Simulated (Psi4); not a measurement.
C$_{7}$H$_{13}$O, doublet, at a GFN2-xTB geometry. Base run: Psi4 with HF/6-31G.

Psi4 was given this input:
```
memory 2 GB

molecule mol {
0 2
C     3.840165    0.332560   -0.311514
C     2.437493   -0.108841   -0.385499
C     1.631840    0.261648    0.861027
C     0.212082   -0.301074    0.854460
C    -0.685122    0.343809   -0.199340
C    -2.099782   -0.193750   -0.158399
C    -3.090163    0.605207   -0.972293
O    -2.415461   -1.170307    0.470842
H     4.300597    0.538839    0.634138
H     4.445915    0.364953   -1.195718
H     2.392977   -1.204380   -0.511554
H     1.971717    0.310683   -1.284749
H     2.155337   -0.125058    1.737734
H     1.593793    1.349672    0.953026
H     0.240671   -1.378884    0.684311
H    -0.241161   -0.141377    1.835146
H    -0.298337    0.144944   -1.202261
H    -0.712729    1.428217   -0.070158
H    -4.001362    0.032483   -1.122060
H    -3.337163    1.513369   -0.424520
H    -2.665631    0.891638   -1.930720
}

set {
  basis 6-31g
  reference uhf
}

energy('scf')
print_variables()
```

Variants of this job, named by their change:

| change | ΔE vs base (eV) | point group used | SCF cycles |
|---|---|---|---|
| base | 0.00 | c1 | 11 |
| molecule keys = symmetry c1, no_reorient, no_com | 0.00 | c1 | 11 |
| molecule keys = no_reorient | 0.00 | c1 | 11 |
| jitter_ang = 0.002 | 0.00 | c1 | 11 |
| molecule keys = symmetry c1 | 0.00 | c1 | 11 |

Open shells are given as the SCF converged; they aren't shown to be the lowest states, and a large step between rows can be another state.
